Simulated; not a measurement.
Cs4+, configuration [Kr] 4d10 5s2 5p3.

Calculated with a radial shooting solver on a logarithmic mesh with Libxc functionals: Dirac Kohn-Sham, RPBE, spin-unpolarised, spherical densities, point nucleus; open shells fill j = l - 1/2 first.

Energy parts (eV):
| part | energy |
|---|---|
| total | -211889.34 |
| kinetic | 225672.88 |
| electron-nucleus | -513075.08 |
| Hartree | 80728.97 |
| exchange-correlation | -5216.11 |

Orbitals (lengths in bohr, moments of r in powers of bohr):
| orbital | occ. | eigenvalue (eV) | <r^2> | small-component weight |
|---|---|---|---|---|
| 1s1/2 | 2 | -35817.81 | 0.0009248 | 4.12e-02 |
| 2s1/2 | 2 | -5653.190 | 0.01477 | 8.87e-03 |
| 2p1/2 | 2 | -5320.177 | 0.01089 | 8.90e-03 |
| 2p3/2 | 4 | -4967.921 | 0.01216 | 8.41e-03 |
| 3s1/2 | 2 | -1209.799 | 0.1020 | 2.66e-03 |
| 3p1/2 | 2 | -1070.841 | 0.09682 | 2.60e-03 |
| 3p3/2 | 4 | -1003.311 | 0.1047 | 2.47e-03 |
| 3d3/2 | 4 | -759.5205 | 0.08705 | 2.35e-03 |
| 3d5/2 | 6 | -745.1838 | 0.08930 | 2.31e-03 |
| 4s1/2 | 2 | -263.1441 | 0.5439 | 7.89e-04 |
| 4p1/2 | 2 | -213.2523 | 0.5894 | 7.26e-04 |
| 4p3/2 | 4 | -199.4637 | 0.6345 | 6.84e-04 |
| 4d3/2 | 4 | -118.2966 | 0.7927 | 5.45e-04 |
| 4d5/2 | 6 | -115.9931 | 0.8118 | 5.34e-04 |
| 5s1/2 | 2 | -65.6581 | 3.009 | 1.77e-04 |
| 5p1/2 | 2 | -52.1188 | 3.697 | 1.46e-04 |
| 5p3/2 | 1 | -49.9687 | 3.953 | 1.38e-04 |

The highest occupied level is 5p3/2 at -49.969 eV. For comparison, the ionisation energy in NIST's Atomic Spectra Database is 56 eV (theoretical). In exact Kohn-Sham theory the highest level is minus the ionisation energy, but local and semilocal functionals leave it too shallow, through self-interaction and a potential that decays too fast; potentials with the right tail come closer.

Beside tabulated values, note that spin-unpolarised runs miss the spin-polarisation part of the exchange energy of open shells.

The run behind this needed 0.18 s of wall time on one thread (processor not recorded).
